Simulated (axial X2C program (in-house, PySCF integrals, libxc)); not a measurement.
**Worked dissociation energy of SgH⁺: CCSD, spin-free**

All values were computed with an in-house relativistic program for diatomic molecules. Spin-free means the one-electron spin-free X2C Hamiltonian. Basis: Sg dyall-cv3z [15s16p12d9f4g], H dyall-v3z [6s2p1d] (cores contracted in-house); Gaussian nuclei, density fitting, unrestricted open shells. Masses: Sg 269 u (mass number), H 1.008 u.

Molecular state: M_S = 2, Λ = 1 (beyond evenly filled blocks: σα, π+α, δ+α, δ-α).

Correlated methods: 6 electrons correlated (number of frozen shells: Sg 6 s, 5 p, 3 d, 2 f; H none), 276 virtual spin orbitals or spinors in MP2, 72 natural virtuals in coupled cluster.

| Item | Value |
| --- | --- |
| E(Sg+) (2M_S = 3, M_L = 2) | -40521.181583 hartree |
| E(H) (2M_S = 1, M_L = 0) | -0.500004 hartree |
| E(SgH⁺) at Re | -40521.774142 hartree |
| ωe | 2075.0 cm⁻¹ |
| ωexe | 26.7 cm⁻¹ |

Q: Work out De and D0.

A: De = -40521.181583 + (-0.500004) − (-40521.774142) = 0.09255 hartree = 2.519 eV. The zero-point energy is ωe/2 − ωexe/4 = 1031 cm⁻¹ = 0.128 eV, so D0 = 2.391 eV.

The state is a single determinant with fixed occupations, the lowest that a limited PBE0 search found. Dissociation energies refer to the lowest single-determinant-based atoms at the same level and basis. CCSD ran in a truncated set of natural virtual spinors with an MP2 remainder; without triples it tends to underbind. Other states lie close and PBE0, whose exact exchange favours high spin, may order them wrongly; the determinant shown need not be the ground state. The nearest other spin-free determinant of the search, M_S = 2, Λ = 2, lies 0.07 eV up at the distance of the search. With the outer-core shells frozen, correlated bond lengths of heavy atoms tend to come out a few hundredths of an ångström too long. With spin–orbit coupling the lowest determinant has another configuration, so this spin-free state is a model.

Each atomic determinant is the lowest at this level and need not be a pure term. Totals compare only within one Hamiltonian and basis.

The calculation behind this (2 atoms in its input) took 11 s of wall time on one thread of Arm Neoverse V2. The host was shared, so the time is rough.
